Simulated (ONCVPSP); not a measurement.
## palladium: ONCV pseudisation with PBE, scalar-relativistic reference atom.

ONCVPSP 4.0.1 was run on this input:

```
# ATOM AND REFERENCE CONFIGURATION
# atsym  z   nc   nv     iexc    psfile
  Pd 46.00    6    3        4      upf
#
#   n    l    f
    1    0    2.00
    2    0    2.00
    2    1    6.00
    3    0    2.00
    3    1    6.00
    3    2   10.00
    4    0    2.00
    4    1    6.00
    4    2   10.00
#
# PSEUDOPOTENTIAL AND OPTIMIZATION
# lmax
    2
#
#   l,   rc,      ep,       ncon, nbas, qcut
    0    1.45    0.00    4    7    6.90
    1    1.70    0.00    4    8    6.90
    2    1.20    0.00    4    8    7.40
#
# LOCAL POTENTIAL
# lloc, lpopt,  rc(5),   dvloc0
    4    2    1.15   -1.00
#
# VANDERBILT-KLEINMAN-BYLANDER PROJECTORs
# l, nproj, debl
    0    2    2.00
    1    2    3.10
    2    2    1.60
#
# MODEL CORE CHARGE
# icmod, fcfact, rcfact
    3    3.25    1.45
#
# LOG DERIVATIVE ANALYSIS
# epsh1, epsh2, depsh
   -5.00    5.00    0.04
#
# OUTPUT GRID
# rlmax, drl
    6.00    0.01
#
# TEST CONFIGURATIONS
# ncnf
    4
# nvcnf
#   n    l    f
    3
    4    0    2.00
    4    1    6.00
    4    2    9.00
#
    3
    4    0    2.00
    4    1    6.00
    4    2    8.00
#
    3
    4    0    2.00
    4    1    6.00
    4    2    7.00
#
    3
    4    0    2.00
    4    1    6.00
    4    2    6.00
#
```

Command:

```bash
oncvpsp.x < Pd.dat > Pd.out
```

Resulting log (shortened: citation, most of the input echo, consistency checks and plot data are left out):

```
ONCVPSP  (Optimized Norm-Conservinng Vanderbilt PSeudopotential)
scalar-relativistic version 4.0.1

#   n    l    f        energy (Ha)
    1    0    2.00    -8.8809807E+02
    2    0    2.00    -1.2966141E+02
    2    1    6.00    -1.1624568E+02
    3    0    2.00    -2.3374806E+01
    3    1    6.00    -1.8965080E+01
    3    2   10.00    -1.1962057E+01
    4    0    2.00    -3.1358850E+00
    4    1    6.00    -1.8815280E+00
    4    2   10.00    -1.4875187E-01

Reference configufation results
  iterations    33
  all-electron total energy (Ha)   -5.04589139D+03

Begin loop to  construct optimized pseudo wave functions
and semi-local pseudopoentials for all angular momenta

WARNING wellstate: negative energy specified for n= 5 l=  0
WARNING scattering state with energy  0.25000000
WARNING will be used for the first projector

   Wellstate for l =  0  n =  6
     eigenvalue =   0.2500
     asymptotic potential =   0.7500
     half-point radius =  8.3940

Calculating optimized projector #   1

 for l=   0

    Fraction of norm inside rc  0.926572
    Optimizing pswf for qcut=   6.89 a_B^-1,  ecut=  23.76 Ha
    Residual kinetic energy error=  3.83D-04 Ha

    Energy error per electron        Cutoff
         Ha          eV             Ha
         0.01000     0.27211       16.43
         0.00100     0.02721       21.78
         0.00010     0.00272       50.45
         0.00001     0.00027       65.33

Calculating optimized projector #   2

 for l=   0

    Fraction of norm inside rc  0.021657
    Optimizing pswf for qcut=   6.89 a_B^-1,  ecut=  23.76 Ha
    Residual kinetic energy error=  1.13D-04 Ha

    Energy error per electron        Cutoff
         Ha          eV             Ha
         0.01000     0.27211        5.51
         0.00100     0.02721       18.19
         0.00010     0.00272       24.16
         0.00001     0.00027       62.14

   Wellstate for l =  1  n =  6
     eigenvalue =   1.2185
     asymptotic potential =   1.7185
     half-point radius =  4.1918

Calculating optimized projector #   1

 for l=   1

    Fraction of norm inside rc  0.941356
    Optimizing pswf for qcut=   6.90 a_B^-1,  ecut=  23.78 Ha
    Residual kinetic energy error=  4.87D-06 Ha

    Energy error per electron        Cutoff
         Ha          eV             Ha
         0.01000     0.27211       13.91
         0.00100     0.02721       17.61
         0.00010     0.00272       20.52
         0.00001     0.00027       23.14

Calculating optimized projector #   2

 for l=   1

    Fraction of norm inside rc  0.081376
    Optimizing pswf for qcut=   6.90 a_B^-1,  ecut=  23.78 Ha
    Residual kinetic energy error=  4.29D-06 Ha

    Energy error per electron        Cutoff
         Ha          eV             Ha
         0.01000     0.27211       11.61
         0.00100     0.02721       15.44
         0.00010     0.00272       18.68
         0.00001     0.00027       21.61

   Wellstate for l =  2  n =  5
     eigenvalue =   1.4512
     asymptotic potential =   1.9512
     half-point radius =  2.8516

Calculating optimized projector #   1

 for l=   2

    Fraction of norm inside rc  0.373794
    Optimizing pswf for qcut=   7.40 a_B^-1,  ecut=  27.35 Ha
    Residual kinetic energy error=  2.14D-03 Ha

    Energy error per electron        Cutoff
         Ha          eV             Ha
         0.01000     0.27211       22.65
         0.00100     0.02721       30.74
         0.00010     0.00272      134.14
         0.00001     0.00027      164.36

Calculating optimized projector #   2

 for l=   2

    Fraction of norm inside rc  0.137757
    Optimizing pswf for qcut=   7.40 a_B^-1,  ecut=  27.35 Ha
    Residual kinetic energy error=  2.04D-03 Ha

    Energy error per electron        Cutoff
         Ha          eV             Ha
         0.01000     0.27211       22.50
         0.00100     0.02721       29.29
         0.00010     0.00272       50.13
         0.00001     0.00027       97.57

Construct Vanderbilt / Kleinmman-Bylander projectors

B matrix Hermiticity error, ll=   0
   1   2   -2.8133E-04

  Orthonormal projector coefficients  9.1665E+00  1.9264E+00

B matrix Hermiticity error, ll=   1
   1   2   -3.5204E-04

  Orthonormal projector coefficients  2.9599E+00  7.4604E-01

B matrix Hermiticity error, ll=   2
   1   2    2.0834E-04

  Orthonormal projector coefficients  1.1228E+01 -1.0832E+00

Model core correction analysis
  based on d2Exc/dn_idn_j

d2excae - all-electron derivatives

   -3.401487D-02   -3.017035D-02   -1.686352D-02
   -3.017053D-02   -2.805457D-02   -1.761360D-02
   -1.686375D-02   -1.761372D-02   -1.719887D-02

d2excps - pseudofunction derivatives with no core correction

   -4.231452D-02   -3.363501D-02   -1.761140D-02
   -3.363643D-02   -3.084004D-02   -1.869149D-02
   -1.761174D-02   -1.869164D-02   -1.787900D-02

rms 2nd derivative error    3.408561E-03

rmatch, rhocmatch    0.6323   22.8206

Teter function model core charge with specified parameters

d2excps - pseudofunction derivatives with core correction

   -3.024211D-02   -2.753061D-02   -1.597095D-02
   -2.753064D-02   -2.654292D-02   -1.736980D-02
   -1.597105D-02   -1.736988D-02   -1.745658D-02

rms 2nd derivative error    1.892527E-03

Pseudoatom total energy -128.751771

Diagnostic tests using Vanderbilt-Kleinman-Bylander pseudopotentials
  1 or more projectors used as specified by nproj input data

   l    rcore       rmatch      e in        delta e   norm test  slope test

   0   1.4522057   1.4962978  -3.1358850   0.0000031   1.0001964   1.0001897
   0   1.4522057   1.4962978   0.2500000   0.0000367   1.0003743   1.0003743

   1   1.7067645   1.7585856  -1.8815280   0.0000021   1.0001575   1.0001570
   1   1.7067645   1.7585856   1.2184720   0.0000361   1.0002294   1.0002294

   2   1.2063983   1.2430272  -0.1487519   0.0000217   1.0001154   1.0001959
   2   1.2063983   1.2430272   1.4512481   0.0000516   1.0002944   1.0002944

 Testing for bound ghosts
   n   l    E NL Schr. Eq   E Basis Diag.   E Cutoff

   1   0       -3.135882       -3.135878     90.13

   2   1       -1.881526       -1.881525    104.53

   3   2       -0.148730       -0.119603    236.05

 Testing for highly-localized positive-energy ghosts
       l    <radius>/rc     E Basis Diag.   E Cutoff

Test configuration 0

   n   l     f        eae           eps        diff
   1   0  2.0000 -888.09806789
   2   0  2.0000 -129.66141268
   2   1  6.0000 -116.24568379
   3   0  2.0000  -23.37480635
   3   1  6.0000  -18.96507966
   3   2 10.0000  -11.96205705
   4   0  2.0000   -3.13588497   -3.13588190    3.07D-06
   4   1  6.0000   -1.88152800   -1.88152591    2.09D-06
   4   2 10.0000   -0.14875187   -0.14873018    2.17D-05

    Total energies and differences
      AE_ref= -5.04589139D+03  AE_tst= -5.04589139D+03  dif=  0.00D+00
      PS_ref= -1.28751771D+02  PS_tst= -1.28751771D+02  dif=  6.54D-13
      PSP excitation error= -6.54D-13

Test configuration 1

   n   l     f        eae           eps        diff
   1   0  2.0000 -888.51456186
   2   0  2.0000 -130.08003669
   2   1  6.0000 -116.66409995
   3   0  2.0000  -23.79386541
   3   1  6.0000  -19.38414227
   3   2 10.0000  -12.38120523
   4   0  2.0000   -3.55297633   -3.55252508    4.51D-04
   4   1  6.0000   -2.29556440   -2.29537770    1.87D-04
   4   2  9.0000   -0.53705891   -0.53705308    5.83D-06

    Total energies and differences
      AE_ref= -5.04589139D+03  AE_tst= -5.04555641D+03  dif=  3.35D-01
      PS_ref= -1.28751771D+02  PS_tst= -1.28416808D+02  dif=  3.35D-01
      PSP excitation error=  1.87D-05

Test configuration 2

   n   l     f        eae           eps        diff
   1   0  2.0000 -889.03136842
   2   0  2.0000 -130.60102612
   2   1  6.0000 -117.18479811
   3   0  2.0000  -24.31259753
   3   1  6.0000  -19.90287743
   3   2 10.0000  -12.90042856
   4   0  2.0000   -4.06011143   -4.05914229    9.69D-04
   4   1  6.0000   -2.79643687   -2.79608468    3.52D-04
   4   2  8.0000   -1.00419901   -1.00416032    3.87D-05

    Total energies and differences
      AE_ref= -5.04589139D+03  AE_tst= -5.04479134D+03  dif=  1.10D+00
      PS_ref= -1.28751771D+02  PS_tst= -1.27651706D+02  dif=  1.10D+00
      PSP excitation error= -1.77D-05

Test configuration 3

psatom: WARNING lschvkbb convergence error n,l,iter=   3   2   3
ea(ii),et,emin,emax -1.487302E-01 -1.636032E-01 -1.636032E-01 -1.636032E-01
run_config: WARNING for fully non-local PS atom, stg. 1
 WARNING no output for configuration 4

Test configuration 4

psatom: WARNING lschvkbb convergence error n,l,iter=   3   2   3
ea(ii),et,emin,emax -1.487302E-01 -1.636032E-01 -1.636032E-01 -1.636032E-01
run_config: WARNING for fully non-local PS atom, stg. 1
 WARNING no output for configuration 5
```

The run took about 2.5 s on one core of a shared server CPU.
